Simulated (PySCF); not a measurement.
C3H10AlN.
Bonds: C1–C2 (double), C2–C3, C3–Al4, Al4–N5. Hydrogens: H6, H7 on C1; H8 on C2; H9, H10 on C3; H11, H12 on Al4; H13, H14, H15 on N5.

Computed, not measured: PBE0-D3(BJ)/def2-SVP geometry optimisation, gas phase in PySCF 2.14.0.

(1) How far are the bound atoms from Al4?

(2) List the angles at Al4.

(3) What is the shape at Al4?

(4) What are the other bond lengths?

(5) Give some angles away from the centre.

(6) What are the rotational constants (commonest isotopes, rigid rotor)?

Results:

(1) 4 atoms: H12 1.605 Å, H11 1.606 Å, C3 2.024 Å, N5 2.049 Å. The nearest atom not counted as bound is H14, at 2.52 Å.

(2) 
```
      angle  degrees  distance of the outer atoms (Å)
H11–Al4–H12    119.1                             2.77
 C3–Al4–H12    116.0                             3.09
 C3–Al4–H11    115.2                             3.07
 N5–Al4–H12    102.6                             2.87
 N5–Al4–H11    101.4                             2.84
  C3–Al4–N5     97.2                             3.06
```

(3) Distorted tetrahedral: angles from 97.2° to 119.1°; τ4 = (360° − α − β)/141° = 0.89 with α and β the two widest (0 for a square, 1 for a tetrahedron).

(4) C1=C2 1.349 Å; C2–C3 1.471 Å; C1–H6 1.093 Å; C1–H7 1.097 Å; C2–H8 1.100 Å; C3–H9, C3–H10 1.103 Å; N5–H13, N5–H15 1.020 Å; N5–H14 1.035 Å.

(5) C1–C2–C3 127.3°, C2–C3–Al4 108.3°.

(6) A = 5167, B = 2646, C = 1949 MHz: an asymmetric top.

Point group: C1 (no symmetry element, even within 0.4 Å). Charge 0, singlet. Stationary, but not proved a minimum.

Hardware: one thread, Arm Neoverse V1 (aarch64), shared host with 64 logical CPUs at a one-minute load of 41. Cost: 84 s of wall time, 0.58 GiB resident at most. This is the geometry optimisation.

The values belong to the conformer `[CH2:1]=[CH:2][CH2:3][AlH2-:4][NH3+:5]`: C1–C2–C3–Al4 -96°, C2–C3–Al4–N5 46°.
